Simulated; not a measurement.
Reaction (substitution at a C–C bond): `BCCOC` + `BN` → `BNCOC` + `BC`

Isolated molecules relaxed with PBE0-D4/def2-TZVP; ΔE leaves out vibrations. CCSD(T)/CBS is the MP2 limit (def2-TZVPP, def2-QZVPP) plus CCSD(T) − MP2 in def2-TZVPP, frozen cores. This one scheme is used for every species. Each species was taken in one conformer, which may not be the lowest.

```
species  CCSD(T)/def2-TZVPP energy (Eh)
`BCCOC`                      -219.38646
   `BN`                       -81.89156
`BNCOC`                      -235.47663
   `BC`                       -65.79756
```

(1) Work out ΔE.

Largest T1 diagnostic among the species: 0.012.

## Answers

(1) ΔE = (-235.47663) + (-65.79756) − (-219.38646) − (-81.89156) = 0.00383 Eh = +10.1 kJ/mol. CCSD(T)/CBS gives +11.8 kJ/mol.

Wall times of runs on species here: CCSD(T)/def2-TZVPP single point (4 runs), 2.1 s to 4 min each. They ran on 2 to 4 threads of Arm Neoverse V1 or Intel Xeon at 2.6 GHz (where recorded). Some shared hosts; development build.
